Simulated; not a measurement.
trans-NiI2(SMe2)2 (C4H12I2NiS2). Charge 0, multiplicity 3. Geometry PBE-D4/def2-SVP; atoms count from 1.

```tsv
atom	x (Å)	y (Å)	z (Å)
Ni1	-0.426	-0.632	0.019
I2	1.520	-2.073	0.811
S3	0.330	0.005	-2.086
C4	0.503	-1.592	-2.937
C5	2.083	0.479	-1.941
H6	1.144	-2.266	-2.335
H7	0.923	-1.428	-3.948
H8	-0.517	-2.012	-3.009
H9	2.634	-0.285	-1.357
H10	2.516	0.605	-2.953
H11	2.116	1.448	-1.407
I12	-2.698	-1.410	-0.856
S13	-1.169	-0.125	2.141
C14	-2.420	1.184	1.949
C15	0.170	0.827	2.931
H16	-2.015	2.047	1.384
H17	-2.773	1.506	2.948
H18	-3.253	0.730	1.379
H19	0.452	1.705	2.317
H20	-0.151	1.150	3.941
H21	1.032	0.137	3.010
```

In the def2 sets I takes a core potential; there is no spin–orbit coupling. Single mean-field runs in def2-TZVP are fitted with def2-universal-jkfit. The name describes the singlet; other states may take another shape.

(1) Estimate the Mulliken populations from the PBE0/def2-TZVP orbitals of the program.

(2) Where does the spin sit?

(3) And the Mayer bond orders between heavy atoms (over 0.3)?

## Answers

(1) 
| atom | charge (e) | spin (α − β) | d electrons |
| --- | --- | --- | --- |
| Ni1 | 0.19 | 1.52 | 8.58 |
| I2 | -0.41 | 0.17 | – |
| S3 | 0.07 | 0.07 | – |
| C4 | -0.35 | 0.00 | – |
| C5 | -0.37 | 0.00 | – |
| H6 | 0.17 | 0.00 | – |
| H7 | 0.15 | 0.00 | – |
| H8 | 0.18 | 0.00 | – |
| H9 | 0.17 | 0.00 | – |
| H10 | 0.15 | 0.00 | – |
| H11 | 0.14 | 0.00 | – |
| I12 | -0.40 | 0.18 | – |
| S13 | 0.10 | 0.05 | – |
| C14 | -0.37 | 0.00 | – |
| C15 | -0.37 | 0.00 | – |
| H16 | 0.14 | 0.00 | – |
| H17 | 0.15 | 0.00 | – |
| H18 | 0.18 | 0.00 | – |
| H19 | 0.14 | 0.00 | – |
| H20 | 0.15 | 0.00 | – |
| H21 | 0.18 | 0.00 | – |
Mulliken values depend strongly on the basis.

(2) Summed by element: Ni 1.52, I 0.35, S 0.12, C 0.00, H 0.01, of 2 unpaired in all. Largest on single atoms: Ni1 1.52, I12 0.18, I2 0.17.

(3) Ni1–I2 0.87 (2.55 Å); Ni1–S3 0.61 (2.33 Å); Ni1–I12 0.88 (2.56 Å); Ni1–S13 0.60 (2.30 Å); S3–C4 1.00 (1.82 Å); S3–C5 1.00 (1.82 Å); S13–C14 0.99 (1.82 Å); S13–C15 1.00 (1.82 Å).
